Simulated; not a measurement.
Relaxation of C2H8FGa (12 atoms, charge 0, multiplicity 1), to a largest force component of 0.03 eV/Å in at most 50 steps.

Level of theory: RKS PBE-D4/def2-SVP.

```xyz
12
Properties=species:S:1:pos:R:3
Ga -0.110 -0.073 -0.312
C 0.031 -0.334 2.857
H -0.909 -0.453 3.432
H 0.853 -0.758 3.470
C 0.296 1.137 2.527
H 0.367 1.757 3.446
H 1.251 1.283 1.977
H -0.520 1.583 1.918
H 1.349 0.437 -0.598
H -1.518 0.617 -0.409
F -0.190 -1.783 -0.001
H -0.062 -0.996 1.969
```

Q: Where does it end, and by what steps?

A: The forces met the threshold. After 8 steps the energy has fallen by 0.115 eV; H12 moved furthest, 0.55 Å.

```json
{"step": "0", "energy less start (eV)": "0.0000", "largest force component (eV/Å)": "1.305", "accepted": "yes"}
{"step": "1", "energy less start (eV)": "-0.0503", "largest force component (eV/Å)": "0.517", "accepted": "yes"}
{"step": "2", "energy less start (eV)": "-0.0637", "largest force component (eV/Å)": "0.132", "accepted": "yes"}
{"step": "3", "energy less start (eV)": "-0.0751", "largest force component (eV/Å)": "0.411", "accepted": "yes"}
{"step": "4", "energy less start (eV)": "-0.0839", "largest force component (eV/Å)": "0.497", "accepted": "yes"}
{"step": "5", "energy less start (eV)": "-0.0999", "largest force component (eV/Å)": "0.398", "accepted": "yes"}
{"step": "6", "energy less start (eV)": "-0.1126", "largest force component (eV/Å)": "0.115", "accepted": "yes"}
{"step": "7", "energy less start (eV)": "-0.1148", "largest force component (eV/Å)": "0.046", "accepted": "yes"}
{"step": "8", "energy less start (eV)": "-0.1151", "largest force component (eV/Å)": "0.020", "accepted": "yes"}
```

```xyz
12
Properties=species:S:1:pos:R:3
Ga -0.075 0.252 -0.476
C 0.042 -0.414 3.157
H -0.881 -0.378 3.769
H 0.891 -0.620 3.840
C 0.255 0.892 2.397
H 0.336 1.777 3.062
H 1.191 0.873 1.796
H -0.612 1.122 1.729
H 1.368 0.729 -0.866
H -1.498 0.888 -0.675
F -0.132 -1.441 0.091
H -0.047 -1.264 2.451
```

Whether the end is a true minimum wasn't checked by a vibrational analysis.

The run took 19 s on 4 threads of Arm Neoverse N1, on a shared host, peak memory 0.16 GiB.
